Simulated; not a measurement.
All-electron atom: Lr III in [Rn] 5f14 7s1 (the NIST ground configuration). Calculated with a radial shooting solver on a logarithmic mesh with Libxc functionals: Dirac Kohn-Sham, PBEsol, spin-unpolarised, spherical densities, finite nucleus; Fermi nuclear charge, rms radius 5.95 fm (estimated from 0.836 A^(1/3) + 0.57 fm).

X-ray form factor f0, the Fourier transform of the density (f0(0) = 101):

sin(theta)/lambda (1/angstrom),f0 (electrons)
0.05,99.976
0.1,97.170
0.15,93.172
0.2,88.553
0.25,83.713
0.3,78.915
0.4,70.058
0.5,62.594
0.6,56.478
0.8,47.236
1,40.571
1.25,34.306
1.5,29.294
2,21.528

Timing: the run behind this took 0.26 s on one thread (processor not recorded).
